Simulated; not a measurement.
All-electron atom: neutral moscovium in [Rn] 5f14 6d10 7s2 7p3 (a chosen configuration; the ground configuration is not known). Calculated with a radial shooting solver on a logarithmic mesh with Libxc functionals: Dirac Kohn-Sham, RPBE, spin-unpolarised, spherical densities, point nucleus; open shells are shared between the two j in proportion to 2j + 1.

Normalised radial functions P(r) = r R(r) (large component), r in bohr:

r           6p3/2    6d5/2
0.00136    0.0063   0.0000
0.001888   0.0110   0.0001
0.002621   0.0191   0.0003
0.003638   0.0326   0.0007
0.005011   0.0536   0.0016
0.006956   0.0862   0.0039
0.009656   0.1316   0.0091
0.0133     0.1851   0.0200
0.01846    0.2341   0.0424
0.02562    0.2425   0.0831
0.03529    0.1641   0.1442
0.04899   -0.0306   0.2153
0.068     -0.2631   0.2451
0.0944    -0.3091   0.1505
0.13      -0.0017  -0.0885
0.1805     0.4100  -0.3156
0.2505     0.2732  -0.2090
0.345     -0.3970   0.2323
0.4789    -0.5759   0.4794
0.6648     0.2666   0.0615
0.9156     1.0620  -0.6220
1.271      0.9994  -0.9393
1.764      0.4713  -0.7457
2.449      0.1185  -0.3830
3.373      0.0155  -0.1345
4.682      0.0008  -0.0288
6.5        0.0000  -0.0033
8.951      0.0000  -0.0002
12.43      0.0000  0.0000

6p3/2: eigenvalue -73.890 eV, 4 radial nodes at r = 0.0469, 0.130, 0.288, 0.612 bohr, <r> = 1.14 bohr, 90 % of the charge inside 1.62 bohr. 6d5/2: eigenvalue -19.196 eV, 3 radial nodes at r = 0.117, 0.295, 0.684 bohr, <r> = 1.52 bohr, 90 % of the charge inside 2.26 bohr.

Time and hardware: the calculation behind this took 0.23 s (wall time) on one thread of Arm Neoverse V2. The host was shared with other jobs, which can slow a run.
